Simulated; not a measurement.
All numbers were calculated with an electronic-structure code.

A structure relaxed at PBE0-D4/def2-TZVP, charge 0, multiplicity 1:

```xyz
12

C    -1.614   -2.128   -0.095
C    -0.882   -1.180   -0.668
C    -0.112   -0.146    0.022
Cl   -0.206   -0.218    1.814
N     0.558    0.720   -0.567
Si    1.520    2.005    0.110
H    -1.699   -2.211    0.981
H    -2.148   -2.850   -0.701
H    -0.801   -1.104   -1.747
H     0.665    2.918    0.911
H     2.117    2.750   -1.022
H     2.602    1.444    0.961
```

Problem. Give its formula and SMILES.

Solution. C3H6ClNSi, `C=C/C(Cl)=N/[SiH3]`.

Problem. Point group (tolerance 0.08 Å, 0.16 Å for H)?

Solution. Cs.

Problem. Summarise the bond lengths by kind.

Solution. 2 × C–C 1.327 to 1.462 Å; 3 × C–H 1.083 to 1.085 Å; 1 × C–Cl 1.796 Å; 1 × C–N 1.244 Å; 1 × N–Si 1.742 Å; 3 × H–Si 1.481 to 1.486 Å.

Wall times of runs on this molecule (12 atoms): PBE0-D4/def2-TZVP relaxation, 69 s; PBE0-D4/def2-TZVP vibrational analysis, 4.5 min. They ran on 4 threads of Arm Neoverse V1. The hosts were shared with other jobs. The program was a development build.
